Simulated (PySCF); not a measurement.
Ranking problems on computed properties.

All species are isolated and taken at one optimised geometry, non-relativistic unless stated. Electronic properties by PySCF.

Dipoles, sizes and rotational constants follow the conformer. The torsions of the flexible species, by atom-mapped SMILES:
- `[CH3:1][O:2][CH2:3]/[C:4]([CH3:5])=[CH:6]/[C@H:7]([CH3:8])[F:9]`: C1–O2–C3–C4 180°, O2–C3–C4–C5 56°, C4–C6–C7–C8 -90°
- `[O:1]=[CH:2][SiH2:3][O:4][SiH2:5][SiH2:6][F:7]`: O1–C2–Si3–O4 0°, C2–Si3–O4–Si5 2°, Si3–O4–Si5–Si6 -3°, O4–Si5–Si6–F7 -179°
- `[CH3:1][SiH2:2][CH2:3]/[CH:4]=[CH:5]/[SiH2:6][SiH3:7]`: C1–Si2–C3–C4 -57°, Si2–C3–C4–C5 104°, C4–C5–Si6–Si7 111°
- `[CH:1]#[C:2][Si@@H:3]([Cl:4])[S:5]/[CH:6]=[CH:7]\[C:8](=[CH2:9])[CH3:10]`: C2–Si3–S5–C6 51°, Si3–S5–C6–C7 167°, C6–C7–C8–C9 -179°

Question: Rank by smallest rotational constant, highest first (GFN2-xTB).
A. `COC/C(C)=C/[C@H](C)F`
B. `c1ccc2c(c1)CO[SiH2]2`
C. `CC(/C=C\S[Si@@H](C#C)Cl)=C`
D. `C[C@@H]1[C]=CCC(F)=C1` [radical]
E. `C[SiH2]C/C=C/[SiH2][SiH3]`
F. `O=C[SiH2]O[SiH2][SiH2]F`

Answer: D (1.271 GHz), B (0.879 GHz), F (0.682 GHz), A (0.627 GHz), E (0.503 GHz), C (0.325 GHz).

Question: Rank by HOMO–LUMO gap, lowest first (PBE0/pcSseg-1 at GFN2-xTB geometries).
A. `C#C[Si@@H](Cl)S/C=C\C(=C)C`
B. `[SiH2](C)C/C=C/[SiH2][SiH3]`
C. `COC/C(C)=C/[C@H](C)F`
D. `c1ccc2c(c1)CO[SiH2]2`

Answer: A (5.17 eV), D (6.60 eV), B (6.71 eV), C (7.45 eV).

Timing: 6 timed runs behind this (inputs of 14 to 22 atoms) took 36 to 94 s of wall time each (median 65 s), on one thread of various Arm Neoverse processors. The hosts were shared, so the times are rough.
